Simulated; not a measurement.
Calculated with an electronic-structure code (gas phase, PBE0-D4/def2-TZVP geometries, no zero-point term in ΔE). CCSD(T)/CBS adds triple-zeta CCSD(T) − MP2 to the extrapolated MP2 energy (def2 sets, frozen cores). This one scheme is used for every species. One conformer a species, not always the lowest.

`C=N/C=N/[SiH3]` → `C=NC=N` + `[SiH2]`  (silylene loss)

| species | HF/def2-TZVPP energy (Eh) |
| --- | --- |
| `C=N/C=N/[SiH3]` | -477.11992 |
| `C=NC=N` | -186.99352 |
| `[SiH2]` | -290.02614 |

(1) Work out ΔE.

Largest T1 diagnostic among the species: 0.015.

Results:

(1) ΔE = (-186.99352) + (-290.02614) − (-477.11992) = 0.10026 Eh = +2.73 eV. CCSD(T)/CBS gives +2.84 eV.

The D4 term adds +0.13 eV with B3LYP and +0.07 eV with PBE0; it sums over pairs of atoms, weighted by their polarisabilities, and B3LYP, whose exchange is more repulsive, gets the larger term. From PBE to PBE0 (25 % exact exchange), in def2-TZVPP and without D4, ΔE moves by +0.10 eV.

B3LYP here is the variant with VWN-RPA as its local correlation; programs differ in this.

Wall-clock times of runs on species here: PBE0-D4/def2-TZVP vibrational analysis (2 runs), 0.9 to 77 s each. They ran on 2 threads (processor not recorded). Development build of the program.
